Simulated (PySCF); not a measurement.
Si(H)(F)(Me)(NH2) (CH6FNSi), SMILES F[SiH](C)N. Heavy atoms are numbered as in [SiH:1]([CH3:2])([NH2:3])[F:4]. Hydrogens are named by the atom that carries them.

Coordinates come from a B3LYP-D3(BJ)/def2-SVP optimisation. One conformer was computed; it need not be the lowest.

All values below come from M06-2X/def2-TZVP run with PySCF.

ESP charges are fitted to the potential on shells at 1.4 to 2.0 van der Waals radii. Atomic charges (e), one atom of each kind:

```tsv
atom	ESP fit	Mulliken	Löwdin	IAO	meta-Löwdin
Si1 (SiH)	1.06	0.70	0.07	1.36	1.18
C2 (CH3)	-0.78	-0.58	-0.45	[?]	-0.62
N3 (NH2)	-1.15	-0.69	-0.26	-0.88	-0.75
F4	-0.39	-0.37	-0.05	-0.57	-0.54
H on Si1	-0.16	-0.05	-0.04	[?]	-0.14
H on C2	0.19	0.16	0.13	[?]	0.13
H on N3	0.42	0.26	0.16	0.27	0.24
```

Q: What belongs in the gaps? (The exact figures need the calculation; the answer reports its results.)

A: 
- C2 (CH3), IAO: -0.76
- H on Si1, IAO: -0.17
- H on C2, IAO: 0.16

Q: Give the Mayer and Wiberg (Löwdin basis) orders of the bonds. (Estimate from the structure and the level; the computed values follow.)

A: 
| bond | Mayer | Wiberg |
|---|---|---|
| Si1–C2 | 1.00 | 1.21 |
| Si1–N3 | 1.15 | 1.55 |
| Si1–F4 | 1.01 | 1.63 |
